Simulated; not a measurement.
The gradient vanishes at this geometry of YH2 (point group C2v).

```xyz
3

Y      0.0000     0.0000    -0.6744
H      1.7253     0.0000     0.3373
H     -1.7253     0.0000     0.3373
```
Charge 0, spin multiplicity 2.

Is this stationary point a minimum or a saddle point for Hartree-Fock/def2-TZVP with def2 ECPs, unrestricted? Give the evidence from the Hessian.

Minimum. Modes (cm⁻¹): 469, 1436, 1515. At this point <S²> = 0.75. Spin–orbit coupling is left out, which matters for heavy atoms. The multiplicity was held at 2; other spin states were not compared, and one may lie lower.
